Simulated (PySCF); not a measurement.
## Two-component Hartree-Fock for Bk⁶⁶⁺ (berkelium, charge +66)

Start: [Ar] 3d10 4s2 4p1; 4p3/2 filled at m_j = +3/2. Calculated with PySCF 2.14 in an even-tempered Gaussian basis (15 s from 13 bohr⁻², ratio 2.8; 14 p from 17 bohr⁻², ratio 2.8; 8 d from 29 bohr⁻², ratio 2.8; 4 f from 66 bohr⁻², ratio 3): generalised Hartree-Fock with the X2C-1e Hamiltonian and a Gaussian nucleus; one run each with spin-orbit coupling (SO) screened by Boettger's factors, then bare. This is a chosen level, not necessarily the ground level.

| spinor shell | electrons | ε, screened SO (eV) | ε, bare SO (eV) | weight of nominal j (bare SO) | rms radius, bare SO (bohr) |
| --- | --- | --- | --- | --- | --- |
| 1s1/2 | 2 | -136636.5 | -136631.0 | 1.000 | 0.0140 |
| 2s1/2 | 2 | -29659.3 | -29657.6 | 1.000 | 0.0569 |
| 2p1/2 | 2 | -28792.2 | -28901.7 | 1.000 | 0.0472 |
| 2p3/2 | 4 | -23777.7 | -23752.7 | 1.000 | 0.0576 |
| 3s1/2 | 2 | -10609.3 | -10608.8 | 1.000 | 0.144 |
| 3p1/2 | 2 | -10228.1 | -10254.3 | 1.000 | 0.136 |
| 3p3/2 | 4 | -8993.8 | -8987.6 | 1.000 | 0.154 |
| 3d3/2 | 4 | -8433.7 | -8451.8 | 1.000 | 0.132 |
| 4s1/2 | 2 | -5161.3 | -5161.2 | 1.000 | 0.297 |
| 4p3/2 | 1 | -4605.0 | -4602.8 | 1.000 | 0.301 |

Task: Where does 3d5/2 lie, and what is the 3d spin-orbit splitting (bare SO)?

Result: At -8176.8 eV, 274.99 eV above 3d3/2.

```
   quantity   screened SO       bare SO
E (hartree)  -28251.60038  -28257.67224
        M_J           3/2           3/2
       ⟨J²⟩         3.750         3.750
       ⟨L²⟩         2.207         2.220
       ⟨S²⟩         0.957         0.970
```

Each row is a mean over spinors that exchange with the open shell spreads, by up to 18.952 eV (4s1/2).

Breit and QED terms are absent; they matter most for the inner s and p1/2 levels.

Densities and radii are taken from the X2C orbitals without a picture-change correction, which distorts them close to the nucleus.
